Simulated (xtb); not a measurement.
Al$_{2}$Cl$_{2}$F$_{4}$, singlet, from a rough starting geometry (GFN-xTB shapes and energies of metal compounds can be far from the true ones).

The xtb input:
```
$ xtb mol.xyz --gfn 2 --opt vtight --json

# file mol.xyz
8

Al     1.41834118     0.01387967     0.05077881
Al    -1.45017060     0.00977627    -0.03312580
Cl     0.01966690     1.60396166    -0.01263454
F      2.23165494    -0.04897378     1.49894040
F      2.25756862    -0.00394100    -1.47594274
Cl     0.02926032    -1.60137002     0.02648060
F     -2.23434430     0.01558738     1.43688151
F     -2.20896258     0.01002301    -1.42082868
```

Task: What does this run give for the dipole moment, total energy at the end of the optimisation, HOMO-LUMO gap?

Result: 
| Item | Value |
|---|---|
| dipole moment | 0.01 D |
| total energy at the end of the optimisation | -30.694003 Ha |
| HOMO-LUMO gap | 8.82 eV |
